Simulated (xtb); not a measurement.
C$_{4}$H$_{12}$GeO$_{4}$, charge +1, doublet, at a GFN2-xTB geometry (a state made from the parent by changing its charge; the spin is typed, not shown lowest); GFN2-xTB with ALPB(water) run with xtb.

Starting point, a job that works:

xtb was given this input:
```
$ xtb mol.xyz --gfn 2 --chrg 1 --uhf 1 --alpb water --json

# file mol.xyz
21

C     -0.85513469    -2.39736386    -1.34500677
O     -0.61226248    -1.01230050    -1.27899882
Ge     0.00000000     0.00000000    -0.00000000
O     -0.49832765     1.63148180    -0.35410778
C     -1.67529819     2.15005364    -0.92644339
O     -0.62638986    -0.63133520     1.49816796
C     -0.19686169    -0.48524951     2.83080031
O      1.73697999     0.01215390     0.13493863
C      2.72729457     0.73255974    -0.55935016
H     -1.61711855    -2.53317681    -2.12196376
H     -1.20340163    -2.80920433    -0.39789743
H      0.04495039    -2.92536068    -1.68113069
H     -2.42274453     2.34399118    -0.14822409
H     -2.09095230     1.49980038    -1.69606725
H     -1.39922740     3.12031997    -1.35666995
H      0.88802427    -0.43010566     2.91968300
H     -0.66091135     0.39812667     3.28491209
H     -0.57847750    -1.36166073     3.36838703
H      3.03870549     0.18324283    -1.45555731
H      2.40632965     1.73950962    -0.82571832
H      3.59482344     0.77451758     0.11024668
```

It converges to -32.49007 Eh.

Edit:
```diff
-H      3.03870549     0.18324283    -1.45555731
+Hh     3.03870549    0.18324283   -1.45555731
```

Problem. What does the program do after this edit?

Solution. The element symbol of atom 19 was typed as Hh. The program stops before any SCF cycle: `-1- Error: Cannot map symbol to atomic number`.

Edit:
```diff
-$ xtb mol.xyz --gfn 2 --chrg 1 --uhf 1 --alpb water --json
+$ xtb mol.xyz --gfn 2 --chrg 1 --uhf 1 --alpb dfm --json
```

Problem. What does the program do after this edit?

Solution. The solvent name is misspelt. The program stops before any SCF cycle: `-1- solv_model_loadInternalParam: solvent: 'dfm' is not parametrized`.

Edit:
```diff
 # file mol.xyz
-21
+22
+H     3.03870549    0.18324283   -1.45555731
```

Problem. Predict the outcome of the edited job.

Solution. The line of atom 19 was pasted twice. The program stops before any SCF cycle: `-1- Found *very* short distance of  0.000E+00 for H19-H20`.

Edit:
```diff
-H      3.03870549     0.18324283    -1.45555731
+H     3.03870549    0.18324283
```

Problem. What happens when this is run?

Solution. The z coordinate of atom 19 was lost. The program stops before any SCF cycle: `-1- Error: Could not parse coordinates from xyz file`.
